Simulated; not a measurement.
Results of a calculation; reference values are marked as such.
Problem. Species: Rf I. Configuration: [Rn] 5f14 6d2 7s2. Code: a radial shooting solver on a logarithmic mesh with Libxc functionals. Model: scalar-relativistic Kohn-Sham, r2SCAN, spin-polarised, spherical densities, finite nucleus; open shells are filled with parallel spins first (spin-orbit coupling, left out, can overturn this in heavy ions); meta-GGA in the generalised Kohn-Sham scheme; Fermi nuclear charge, rms radius 5.95 fm (estimated from 0.836 A^(1/3) + 0.57 fm). Some entries of the table are withheld. Estimate them.

orbital,occ.,eigenvalue (hartree),<1/r> (bohr^-1)
1s down,1,-5799.357,156.3
1s up,1,-5799.357,156.3
2s up,1,-1141.143,36.95
2s down,1,-1141.141,36.95
2p up,3,-899.0387,28.36
2p down,3,-899.0374,28.36
3s down,1,-299.6886,13.41
3s up,1,-299.6884,13.41
3p down,3,-234.0992,11.05
3p up,3,-234.0990,11.06
3d up,5,-187.6699,10.07
3d down,5,-187.6694,10.07
4s up,1,-82.00979,5.873
4s down,1,-82.00913,5.873
4p up,3,-60.65750,4.971
4p down,3,-60.65704,4.971
4d up,5,-42.87393,4.470
4d down,5,-42.87324,4.470
4f up,7,-25.38975,4.122
4f down,7,-25.38916,4.122
5s up,1,-19.45406,2.726
5s down,1,-19.45198,2.726
5p up,3,-12.57172,2.294
5p down,3,-12.57044,2.294
5d up,5,-6.34693,1.939
5d down,5,-6.34631,1.939
6s up,1,-2.89235,1.167
6s down,1,-2.88162,1.172
6p up,3,(1),0.8838
6p down,3,(2),0.8933
5f up,7,-0.65569,1.406
5f down,7,-0.64912,1.412
7s up,1,-0.23520,0.3873
7s down,1,-0.19498,0.3671
6d up,2,-0.09336,0.4784
6d down,0,-0.04314,0.4685

Solution. 
(1) 6p up eigenvalue (hartree): -1.27417
(2) 6p down eigenvalue (hartree): -1.24299

Timing: the calculation behind this needed 0.44 s on one thread (processor not recorded).
